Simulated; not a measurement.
Os, 76 electrons, occupied as [Xe] 4f14 5d6 6s2. All-electron calculation, scalar-relativistic Kohn-Sham, MS2 meta-GGA, spin-polarised, spherical densities, finite nucleus; open shells are filled with parallel spins first (spin-orbit coupling, left out, can overturn this in heavy ions); meta-GGA in the generalised Kohn-Sham scheme; Fermi nuclear charge, rms radius 5.4126 fm. Program: a radial shooting solver on a logarithmic mesh with Libxc functionals.

Unscreened Slater integrals over Kohn-Sham orbitals (eV). They are taken over the spin-up orbitals. Empty in this configuration: 6p.

F0(6s,6s): 8.4348
F0(6s,5d): 9.9267
G2(6s,5d): 2.6518
F0(6s,5p): 10.591
G1(6s,5p): 0.74183
F0(6s,6p): 6.5909
G1(6s,6p): 3.6474
F0(5d,5d): 13.880
F2(5d,5d): 7.0317
F4(5d,5d): 4.5896
F0(5d,5p): 16.357
F2(5d,5p): 7.7710
G1(5d,5p): 9.1285
G3(5d,5p): 5.6139
F0(5d,6p): 7.1494
F2(5d,6p): 2.0910
G1(5d,6p): 1.1317
G3(5d,6p): 0.83051
F0(5p,5p): 20.880
F2(5p,5p): 11.269
F0(5p,6p): 7.3890
F2(5p,6p): 1.2935
G0(5p,6p): 0.20597
G2(5p,6p): 0.27340
F0(6p,6p): 5.6197
F2(6p,6p): 2.9006

Derived for the open shells (J is the average intra-shell exchange parameter used in DFT+U). 5d: Racah B = F2/49 - 5 F4/441 = 0.09147 eV, C = 35 F4/441 = 0.3643 eV, C/B = 3.98, F4/F2 = 0.653, J = (F2 + F4)/14 = 0.8301 eV.

Cost: the run behind this needed 0.36 s on one thread (processor not recorded).
